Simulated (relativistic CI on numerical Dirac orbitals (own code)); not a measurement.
**Sensitivity of the levels of No XLVIII to α and to the nuclear radius**

Method of calculation: Dirac-Coulomb-Breit CI, orbitals from a KLI potential per configuration, derivatives by finite differences, unscaled Slater integrals, QED left out (own radial code, finite nucleus).

Configurations in the expansion (outside the closed core [Ar] 3d10 4p6 4d10): 4s2 4f9, 4s 4f10, 4f11, 4f10 5s, 4f9 5s2. Levels of other configurations are missing.

With x = (α/α₀)² − 1 an excitation energy changes as ω = ω₀ + qx; K = 2q/ω₀ is the relative enhancement. Terms are leading LS components, so labels can repeat. The field-shift factor is F = δν/δ⟨r²⟩ for the transition from the lowest level.

Lowest level 4s2 4f9 4I°_15/2.

```csv
Level,ω₀ (cm⁻¹),q (cm⁻¹),F (GHz/fm²)
4s2 4f9 4F°_9/2,38765,1253,1.5
4s2 4f9 4G°_11/2,52127,8003,3.18
4s2 4f9 2P°_3/2,69830,625.8,2.51
4s2 4f9 2D°_5/2,117339,13770,6.52
4s2 4f9 2F°_7/2,133715,35320,10.5
4s2 4f9 6H°_13/2,163540,178600,34.8
4s2 4f9 6H°_15/2,175784,162200,32.9
4s2 4f9 6F°_11/2,190096,181800,36.3
4s2 4f9 4F°_7/2,197337,177500,35.8
4s2 4f9 6F°_9/2,199846,182100,36.7
4s2 4f9 4K°_17/2,208029,161700,34.3
4s2 4f9 4M°_21/2,212846,159800,34.6
4s2 4f9 4L°_19/2,215983,160600,34.7
```

At this charge energies of transitions that change n are usually good to better than 1 %, and those within a shell (Δn = 0) to a few per cent.

Task: Which transition from the lowest level has the largest |K|?

Result: 4s2 4f9 6H°_13/2 at 163540 cm⁻¹, K = 2.18.
